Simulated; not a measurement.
Reactions of `CB(S)Br`.

Calculated with an electronic-structure code (gas phase, PBE0-D4/def2-TZVP geometries, no zero-point term in ΔE). CBS: MP2 limit from def2 TZ/QZ plus the TZ coupled-cluster correction, frozen cores. This one scheme is used for every species. DFT in def2-TZVPP. Open shells (•) are unrestricted, without spin–orbit coupling. For Br, Ga, Na outer-core shells are correlated without core-valence functions, which leaves a few kJ/mol of doubt a bond. Scalar relativity is left out up to krypton. Each species was taken in one conformer, which may not be the lowest.

```
                                                     reaction  PBE0-D4 (kcal/mol)
                            `CB(S)Br` + H₂O → `CB(O)Br` + H₂S               -14.0
`CB(S)Br` + `[AlH2][O][SiH3]` → `CB(S)O[SiH3]` + `[AlH2][Br]`               -11.9
                        `CB(S)Br` + ethane → `CCB(S)Br` + CH₄                 0.2
          `CB(S)Br` + `[CH3][GaH2]` → `CB(C)S` + `[GaH2][Br]`               -19.1
               `CB(S)Br` + `[OH][Na]` → `CB(O)S` + `[Na][Br]`               -53.0
                             `CB(S)Br` + H₂S → `CB(S)S` + HBr                 0.8
                             `CB(S)Br` + H₂O → `CB(O)S` + HBr                -9.4
            `CB(S)Br` + `N=C(Cl)CO` → `CB(Cl)Br` + `N=C(S)CO`                -1.4
                             `CB(S)Br` → `S[B]Br`• + `[CH3]`•               105.0
                          `CB(S)Br` + CH₃OH → `COB(C)S` + HBr               -11.1
```

Give the CCSD(T)/CBS values in the same order. (Estimate.)

Computed: -14.0, -10.6, -0.3, -17.7, -49.5, 2.0, -8.6, -2.2, 107.6, -11.5 kcal/mol.

Largest T1 diagnostic: 0.014, for `S[B]Br`•.

Wall times of runs on species here (2 to 12 atoms): PBE0-D4/def2-TZVPP single point (25 runs), 0.2 to 5.5 s each on 2 to 4 threads; PBE0-D4/def2-TZVP vibrational analysis (23 runs), 0.8 s to 3.9 min each on 2 to 4 threads, plus one NVIDIA H100 GPU for one of the runs. They ran on various AMD EPYC, Arm Neoverse and Intel Xeon processors (where recorded). Some hosts and some GPUs were shared, so the times are rough. The program was a development build.
